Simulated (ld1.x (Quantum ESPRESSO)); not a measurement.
Building the ultrasoft potential for Pm (PBE, scalar-relativistic).

ld1.x (Quantum ESPRESSO) 7.5 input, shortened:

```
&input
   title='Pm', zed=61., rel=1, dft='PBE', iswitch=3,
   config='[Xe] 4f5 5d0 6s2 6p0'
 /
 &inputp
   pseudotype=3, tm=.true., lloc=-1, rcloc=1.00,
   nlcc=.false.,
   which_augfun='PSQ', rmatch_augfun=0.95
 /
8
5S  1  0   2.00   0.00  1.85  2.10  0.0
6S  2  0   2.00   0.00  1.85  2.10  0.0
5P  2  1   6.00   0.00  2.25  2.75  0.0
6P  3  1   0.00   0.00  2.25  2.75  0.0
5D  3  2   0.00   0.00  3.45  4.05  0.0
5D  3  2   0.00   0.60  3.45  4.05  0.0
4F  4  3   5.00   0.00  1.00  1.35  0.0
4F  4  3   0.00   1.20  1.00  1.35  0.0
 &test
   configts(1)='4f5 5s2 5p6 5d0 6s2 6p0'
 /
```

Does the generator finish with these settings?

Yes, a potential is produced and its reference levels are reproduced.

Is the overlap operator S = 1 + Σ q|β⟩⟨β| positive definite (Bessel basis up to 400 Ry)?

No: its lowest eigenvalue is -3.666, in the d channel, so the generalised eigenproblem breaks down once the basis is large enough.

Its largest configuration-test error is -440 meV (4f4 5s2 5p6 5d0 6s0 6p0). 1 of 7 tests not solved or not reliable. Not counted: 4f4 5s2 5p6 5d1 6s1 6p0 (solver errors, printed error -4.3 eV).

The ghost test of this file was not conclusive. Its overlap operator is not positive definite in a basis up to 400 Ry (lowest eigenvalue s -0.42, p -0.71, d -3.67), so the file is unfit for use: the generalised eigenproblem breaks down once the basis is large enough, and its test numbers describe a broken file.

The run behind this took 2.9 s of wall time on one thread (processor not recorded).
